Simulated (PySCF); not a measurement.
By single points with B3LYP-D3(BJ)/def2-TZVP this is an excited spin state. This state lies 2.04 eV above the relaxed state of multiplicity 1.

B3LYP has the VWN-RPA correlation part, as in Gaussian. 

Z-matrix (Å, degrees):
```
N
N 1 1.2741
B 1 1.3305 2 145.11
B 2 1.4684 1 123.89 3 -90.39
H 3 1.2009 1 134.99 2 1.60
H 4 1.2059 2 119.21 1 -140.22
N 3 1.6048 5 113.97 1 177.72
H 7 1.0170 3 113.28 5 63.59
H 7 1.0183 8 107.77 3 127.23
H 7 1.0208 8 108.81 9 118.28
N 4 1.6271 6 109.05 2 122.75
H 11 1.0155 4 108.42 6 168.09
H 11 1.0161 12 108.41 4 120.57
H 11 1.0273 12 107.37 13 117.78
```
Charge 0, spin multiplicity 3.

### Question
What is the computed dipole moment, total energy and highest occupied spin orbital (B3LYP-D3(BJ)/def2-TZVP // PBE0-D3(BJ)/def2-TZVP run with PySCF)?

### Answer

```
Quantity                             Value
-----------------------------  -----------
dipole moment                       5.61 D
total energy                   -7444.12 eV
highest occupied spin orbital     -2.53 eV
```
